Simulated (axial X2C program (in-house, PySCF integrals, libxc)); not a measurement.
## Potential curves of SgH⁺, scalar-relativistic

Computed with an in-house relativistic program for diatomic molecules. Spin-free means the one-electron spin-free X2C Hamiltonian. Basis: Sg dyall-cv3z [15s16p12d9f4g], H dyall-v3z [6s2p1d] (cores contracted in-house); Gaussian nuclei, density fitting, unrestricted open shells. Masses: Sg 269 u (mass number), H 1.008 u.

State: M_S = 2, Λ = 1 (beyond evenly filled blocks: σα, π+α, δ+α, δ-α). Energies in eV from the fragments at the same level (Sg+ + H). Fits are polynomials in 1 − R0/R over 0.85 to 1.23 times the lowest point R0.

```
 R (Å)       HF      MP2     CCSD  CCSD(T)
1.5561  -1.8777  -2.1276  -2.1724  -2.1479
1.6074  -2.0545  -2.2963  -2.3518  -2.3286
1.6587  -2.1592  -2.3937  -2.4606  -2.4388
1.7100  -2.2048  -2.4324  -2.5114  -2.4911
1.7698  -2.1972  -2.4171  -2.5115  -2.4932
1.8297  -2.1376  -2.3491  -2.4611  -2.4451
1.9066  -2.0035  -2.1999  -2.3399  -2.3272
```

Correlated methods: 6 electrons correlated (number of frozen shells: Sg 6 s, 5 p, 3 d, 2 f; H none), 276 virtual spin orbitals or spinors in MP2, 72 natural virtuals in coupled cluster.

The state is one determinant whose occupation by symmetry is held fixed; it was picked as the lowest of a PBE0 search that is not exhaustive. De is counted from the lowest determinant-based energies of the atoms at the same level, without counterpoise correction. CCSD and (T) use frozen natural virtuals with an MP2 correction for the truncation; (T) itself is uncorrected, so its De runs slightly low. Other states lie close and PBE0, whose exact exchange favours high spin, may order them wrongly; the determinant shown need not be the ground state. The nearest other spin-free determinant of the search, M_S = 2, Λ = 2, lies 0.07 eV up at the distance of the search. With the outer-core shells frozen, correlated bond lengths of heavy atoms tend to come out a few hundredths of an ångström too long. With spin–orbit coupling the lowest determinant has another configuration, so this spin-free state is a model. Coupled cluster ran on the points near the minimum only. MP2 and coupled cluster on one determinant become unreliable at the stretched end.

Problem. What are Re, ωe and De at the HF level?

Solution. At HF, spin-free: Re = 1.732 Å, ωe ≈ 2140 cm⁻¹, De = 2.21 eV to Sg+ + H; Be follows as 5.6 cm⁻¹.

Problem. What are Re, ωe and De at the MP2 level?

Solution. At MP2, spin-free: Re = 1.724 Å, ωe ≈ 2170 cm⁻¹, De = 2.43 eV to Sg+ + H; Be follows as 5.65 cm⁻¹.

Problem. What are Re, ωe and De at the CCSD level?

Solution. At CCSD, spin-free: Re = 1.739 Å, ωe ≈ 2080 cm⁻¹, De = 2.52 eV to Sg+ + H; Be follows as 5.55 cm⁻¹.

Problem. What are Re, ωe and De at the CCSD(T) level?

Solution. At CCSD(T), spin-free: Re = 1.742 Å, ωe ≈ 2060 cm⁻¹, De = 2.50 eV to Sg+ + H; Be follows as 5.54 cm⁻¹.

Time and hardware: 3 timed runs behind this (inputs of 2 atoms) took 6.6 to 11 s of wall time each, on one thread of Arm Neoverse V2. The hosts were shared, so the times are rough.
